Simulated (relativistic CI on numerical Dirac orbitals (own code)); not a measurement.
Line list: Forbidden lines, Rf40+

Method of calculation: Dirac-Coulomb-Breit CI, KLI orbitals optimised for each configuration, model QED (radiative potential, 1s self-energy scaled to tabulated hydrogen-like ionisation energies), unscaled Slater integrals (own radial code, finite nucleus).

CI space (outside the closed core [Kr] 4d10): 4f¹⁴5s²5p², 4f¹⁴5s5p³, 4f¹⁴5s²5p5d, 4f¹⁴5p⁴, 4f¹⁴5s²5d², 4f¹⁴5s²5p5f, 4f¹⁴5s5p²5d, 4f¹⁴5s²5p5g, 4f¹⁴5s5p²5f, 4f¹⁴5s²5f², 4f¹⁴5p²5d², 4f¹²5s²5p⁴, 4f¹⁴5p³5d, 4f¹⁴5s²5d5f, 4f¹⁴5s5p²5g, 4f¹³5s²5p³, 4f¹⁴5s5p5d², 4f¹⁴5s²5p6s, 4f¹³5s5p⁴, 4f¹⁴5s²5g², 4f¹⁴5s²5d6s, 4f¹⁴5p²5f², 4f¹⁴5s²5p6p, 4f¹⁴5s²5d5g, 4f¹⁴5p³5f, 4f¹⁴5s5p5d5f, 4f¹³5s5p³5d, 4f¹⁴5p³6s, 4f¹⁴5s²5f6s, 4f¹³5s²5p5d², 4f¹⁴5s5p5d6s, 4f¹³5s²5p²5d, 4f¹⁴5s5p²6s, 4f¹⁴5s²5p6d, 4f¹⁴5p²5g², 4f¹⁴5s²6s². Levels of other configurations are missing.

| λ vac (Å) | Lower | Upper | Type | A (s⁻¹) | log gf |
| --- | --- | --- | --- | --- | --- |
| 22.507 | 4f¹⁴5s²5p² ³P1 [2] | 4f¹³5s²5p³ ⁵F1 [147] | E2 | 7.24e+07 | -4.78 |
| 23.071 | 4f¹⁴5s²5p² ³P2 [8] | 4f¹³5s²5p³ ¹D2 [387] | E2 | 4.56e+07 | -4.74 |
| 23.255 | 4f¹⁴5s²5p² ³P2 [8] | 4f¹³5s²5p³ ³F3 [368] | E2 | 1.71e+08 | -4.01 |
| 23.281 | 4f¹⁴5s²5p² ³P2 [8] | 4f¹³5s²5p³ ³F4 [365] | E2 | 2.85e+08 | -3.68 |
| 23.310 | 4f¹⁴5s²5p² ³P1 [2] | 4f¹³5s²5p³ ¹P1 [118] | E2 | 9.93e+07 | -4.61 |
| 23.388 | 4f¹⁴5s²5p² ¹S0 [9] | 4f¹³5s²5p³ ¹D2 [387] | E2 | 1.58e+08 | -4.19 |
| 23.412 | 4f¹⁴5s²5p5d ³F°2 [6] | 4f¹³5s²5p²5d ³P°0 [305] | E2 | 2.99e+08 | -4.61 |
| 23.429 | 4f¹⁴5s²5p² ¹D2 [3] | 4f¹³5s²5p³ ¹F3 [119] | E2 | 2.84e+08 | -3.79 |
| 23.454 | 4f¹⁴5s²5p² ¹D2 [3] | 4f¹³5s²5p³ ¹P1 [118] | E2 | 6.81e+07 | -4.77 |
| 23.468 | 4f¹⁴5s²5p² ³P1 [2] | 4f¹³5s²5p³ ³F2 [111] | E2 | 2.09e+08 | -4.06 |
| 23.473 | 4f¹⁴5s²5p² ¹D2 [3] | 4f¹³5s²5p³ ³F4 [116] | E2 | 2.73e+08 | -3.69 |
| 23.474 | 4f¹⁴5s²5p² ³P1 [2] | 4f¹³5s²5p³ ³F3 [110] | E2 | 2.81e+08 | -3.79 |
| 23.576 | 4f¹⁴5s²5p² ³P0 [1] | 4f¹³5s²5p³ ³D2 [37] | E2 | 3.66e+08 | -3.82 |
| 23.671 | 4f¹⁴5s²5p² ¹D2 [3] | 4f¹³5s²5p³ ³F4 [109] | E2 | 3.81e+07 | -4.54 |
| 72.300 | 4f¹⁴5s²5p² ³P1 [2] | 4f¹⁴5s²5p² ¹S0 [9] | M1 | 4.00e+07 | -4.50 |
| 75.511 | 4f¹⁴5s²5p² ³P1 [2] | 4f¹⁴5s²5p² ³P2 [8] | M1 | 1.81e+07 | -4.11 |
| 77.045 | 4f¹⁴5s²5p² ¹D2 [3] | 4f¹⁴5s²5p² ³P2 [8] | E2 | 9.91e+06 | -4.36 |
| 77.045 | 4f¹⁴5s²5p² ¹D2 [3] | 4f¹⁴5s²5p² ³P2 [8] | M1 | 1.78e+07 | -4.10 |
| 78.325 | 4f¹⁴5s²5p² ³P0 [1] | 4f¹⁴5s²5p² ³P1 [2] | M1 | 2.27e+07 | -4.20 |
| 80.322 | 4f¹⁴5s²5p5d ³F°3 [11] | 4f¹⁴5s²5p5d ³F°4 [26] | M1 | 1.74e+07 | -3.82 |

Terms are leading LS components. Brackets give the number of a level in order of energy, since labels repeat. The list gives strong lines, with weight on those to low levels, among the lowest 400 of 3072 levels, so that lines to higher ones, which can be the strongest, are missing. Levels whose partners in the same complex of configurations lie outside the list can be far off, and so can their lines. Rates are taken at the computed energies, electric ones in the length gauge.

At this charge energies of transitions that change n are usually good to better than 1 %, and those within a shell (Δn = 0) to a few per cent.

LS names give the leading component of a level, which can be under half, so a name can repeat, a term be missing and a line seem to break the LS rules.

Run time: the calculation behind this took 4.2 s (wall time) on one thread (processor not recorded).
